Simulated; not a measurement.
Values are calculated unless marked as measured or tabulated.
Species: Ac40+. Configuration: [Kr] 4d10 4f3. Level of theory: scalar-relativistic Kohn-Sham, LDA (Slater exchange, VWN5 correlation), spin-polarised, spherical densities, finite nucleus; open shells are filled with parallel spins first (spin-orbit coupling, left out, can overturn this in heavy ions); Fermi nuclear charge, rms radius 5.6697 fm (a radial shooting solver on a logarithmic mesh with Libxc functionals).

Unscreened Slater integrals over Kohn-Sham orbitals (hartree). They are taken over the spin-up orbitals.

integral     value
F0(4f,4f)   2.8310
F2(4f,4f)   1.5139
F4(4f,4f)  0.99171
F6(4f,4f)  0.72686
F0(4f,4d)   2.6977
F2(4f,4d)   1.3459
F4(4f,4d)  0.87446
G1(4f,4d)   1.3796
G3(4f,4d)  0.95307
G5(4f,4d)  0.70072
F0(4f,4p)   2.7067
F2(4f,4p)   1.3682
G2(4f,4p)   1.0864
G4(4f,4p)  0.79762
F0(4f,4s)   2.7877
G3(4f,4s)  0.99018
F0(4d,4d)   2.6268
F2(4d,4d)   1.3387
F4(4d,4d)  0.91031
F0(4d,4p)   2.6319
F2(4d,4p)   1.3488
G1(4d,4p)   1.6831
G3(4d,4p)   1.0755
F0(4d,4s)   2.6989
G2(4d,4s)   1.3469
F0(4p,4p)   2.6439
F2(4p,4p)   1.3768
F0(4p,4s)   2.7101
G1(4p,4s)   1.8203
F0(4s,4s)   2.7846

Derived for the open shells (J is the average intra-shell exchange parameter used in DFT+U). 4f: F4/F2 = 0.655, F6/F2 = 0.480, J = (286 F2 + 195 F4 + 250 F6)/6435 = 0.1256 hartree.

Cost: the calculation behind this took 0.17 s (wall time) on one thread (processor not recorded).
